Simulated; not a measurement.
Strength of the O–C bond: C2HF5O → CHF2O + CF3

Species: C2HF5O ((difluoromethoxy)(trifluoro)methane) `FC(F)OC(F)(F)F`, singlet; CHF2O `[O]C(F)F`, doublet; CF3 (trifluoromethyl radical) `F[C](F)F`, doublet. 

Shapes, held fixed at every level: PBE0-D4/def2-TZVP. Flexible molecules stand in one conformer, not always the lowest. Programs: an electronic-structure code. Electronic energies: no zero-point or thermal term.

```tsv
level	kind	ΔE (kJ/mol)	less CCSD(T)/CBS estimate	core time (sum over the molecules)
HF/def2-TZVPP	Hartree–Fock	+300.0	-154.7	–
PBE-D4/def2-TZVPP	GGA	+416.0	-38.7	18 s
B3LYP-D4/def2-TZVPP	global hybrid	+410.7	-44.0	39 s
wB97M-V/def2-TZVPP	range-separated hybrid	+449.1	-5.6	93 s
wB97X-V/def2-TZVPP	range-separated hybrid	+439.8	-14.9	59 s
MP2/def2-TZVPP	perturbation theory	+475.9	+21.2	–
CCSD(T)/CBS estimate	coupled cluster or CI	+454.7	0.0	3.5 min
```

The highest level, CCSD(T)/CBS estimate, gives ΔE = +454.7 kJ/mol; the levels span +300.0 to +475.9. The column of differences is taken from that level and isn't an error. Hartree–Fock misses the correlation of the pair that is broken and comes out low. No measured value is set beside it here. Open shells run unrestricted unless RO is named. The CBS estimate extrapolates MP2 from def2-TZVPP and def2-QZVPP and adds CCSD(T) − MP2 in the triple-zeta set, cores frozen. Core time is wall time times threads, on shared x86 and Arm servers, and rough.

Timing: 17 of the runs behind this (inputs of 4 to 9 atoms) needed 1.6 to 34 s of wall time each (median 13 s), on 2 threads of AMD EPYC 7R13 (where recorded), plus one NVIDIA H100 GPU for one of the runs. Some hosts and some GPUs were shared, and the program was a development build.
